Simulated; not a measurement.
Species: the indium ion In4+. Configuration: [Kr] 4d8 5p1 (not the ground configuration).

Method: scalar-relativistic Kohn-Sham, AM05, spin-polarised, spherical densities, finite nucleus; open shells are filled with parallel spins first (spin-orbit coupling, left out, can overturn this in heavy ions); Fermi nuclear charge, rms radius 4.6156 fm; computed with a radial shooting solver on a logarithmic mesh with Libxc functionals.

Energy parts (eV):
part                       energy
total                 -159769.407
kinetic                166493.388
electron-nucleus      -383928.832
Hartree                 61819.049
exchange-correlation    -4153.011

Orbitals (lengths in bohr, moments of r in powers of bohr; <r^-3> diverges for s and p1/2; r(90%) holds 90 % of the orbital's charge):
orbital  occ.  eigenvalue (eV)  <r^-3>      <r>  r(90%)
1s up       1        -27779.81       -  0.02974  0.0534
1s down     1        -27779.76       -  0.02974  0.0534
2s up       1        -4210.281       -   0.1286   0.199
2s down     1        -4209.742       -   0.1286   0.199
2p up       3        -3786.491    4367   0.1122   0.183
2p down     3        -3786.049    4368   0.1122   0.183
3s up       1        -845.2573       -   0.3490   0.514
3s down     1        -844.8893       -   0.3489   0.513
3p up       3        -706.5244   800.2   0.3474   0.522
3p down     3        -706.1168   800.3   0.3473   0.522
3d up       5        -490.9003   110.0   0.3243   0.512
3d down     5        -490.3562   110.0   0.3242   0.512
4s up       1        -175.9327       -   0.8396    1.21
4s down     1        -174.0609       -   0.8391    1.21
4p up       3        -133.9118   146.1   0.9050    1.33
4p down     3        -132.0125   146.3   0.9043    1.33
4d up       5         -72.3497   14.34    1.083    1.65
4d down     3         -70.3824   14.39    1.081    1.65
4f up       0         -20.9784  0.4143    2.441    3.92
5s up       0         -49.1594       -    2.020    2.88
5s down     0         -47.0622       -    2.035    2.91
5p up       1         -38.9261   22.84    2.294    3.28
5p down     0         -37.0000   21.97    2.334    3.35
5d up       0         -25.0741   2.124    2.985    4.30

The highest occupied level is 5p up at -38.926 eV. The configuration is held as typed, so some empty levels lie below it. Spin moment in Bohr magnetons: 3. The electron density at the nucleus is 1.789e+05 e/bohr^3 (large components only). Summed over all electrons, <r^2> = 26.52 bohr^2, which gives a Langevin (diamagnetic) susceptibility term of -21 x 10^-6 cm^3/mol. The density falls to 0.001 e/bohr^3 at r = 3.44 bohr.

Run on one thread of a shared host, so times are rough (AMD EPYC 7R43 64-Core Processor): 0.2 s of CPU time, 0.2 s wall, 14 iterations on 2228 mesh points.
